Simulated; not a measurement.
Results of a calculation; reference values are marked as such.
Problem. Excited configurations of Ac LXXXII: one electron is placed in a higher orbital outside [He] 2s2 2p3. The ground configuration is [He] 2s2 2p4. Level of theory: Dirac Kohn-Sham, PBEsol, spin-unpolarised, spherical densities, finite nucleus; open shells fill j = l - 1/2 first; Fermi nuclear charge, rms radius 5.6697 fm (a radial shooting solver on a logarithmic mesh with Libxc functionals). Excitation = E - E(ground); binding = E(ion) - E, where the ion is the core of charge +82; n* = 82/sqrt(2 binding) in atomic units. These energies are relativistic, and a one-electron ion of charge +82 with no core already has n* below n in this formula (Dirac formula, point nucleus: 3s1/2 2.849, 4s1/2 3.836, 4p1/2 3.836, 4d3/2 3.943, 5s1/2 4.829, 5f5/2 4.967, 6s1/2 5.824, 6d3/2 5.931, 7p1/2 6.821, 7d3/2 6.928). The quantum defect is therefore taken as that value minus n*, so that it holds no relativistic shift of the bare ion.

outer orbital  excitation (eV)  binding (eV)     n*  quantum defect  eigenvalue (eV)  <r> (bohr)
3s1/2                  12477.9       11881.5  2.775           0.074         -11804.5      0.1394
4s1/2                  17893.1        6466.2  3.761           0.075          -6428.2      0.2573
4p1/2                  17956.5        6402.9  3.780           0.056          -6363.2      0.2477
4d3/2                  18425.1        5934.3  3.926           0.016          -5893.9      0.2440
5s1/2                    20310        4049.2  4.753           0.076          -4026.6      0.4117
5f5/2                    20646        3713.8  4.963           0.004          -3687.7      0.3760
6s1/2                    21590        2769.4  5.748           0.077          -2754.4      0.6027
7p1/2                    22358        2001.2  6.761           0.060          -1990.2      0.8226
7d3/2                    22441        1917.9  6.907           0.021          -1907.1      0.8345

Estimate the row for 6d3/2.

Solution. excitation (eV) 21741; binding (eV) 2617.9; n* 5.911; quantum defect 0.020; eigenvalue (eV) -2602.4; <r> (bohr) 0.6011. The Delta-SCF ionisation energy is 24359 eV (NIST Atomic Spectra Database: 24340 eV, theoretical). Self-interaction in the functional shifts the binding energies and quantum defects, so they are the method's values and not measured ones. Spin polarisation and multiplet splitting are left out, so open shells lie too high by an amount that depends on their filling.

Beside tabulated values, note that spin-unpolarised runs miss the spin-polarisation part of the exchange energy of open shells.

Time and hardware: 12 timed runs behind this took 0.02 to 0.04 s of wall time each (median 0.04 s), on one thread (processor not recorded).
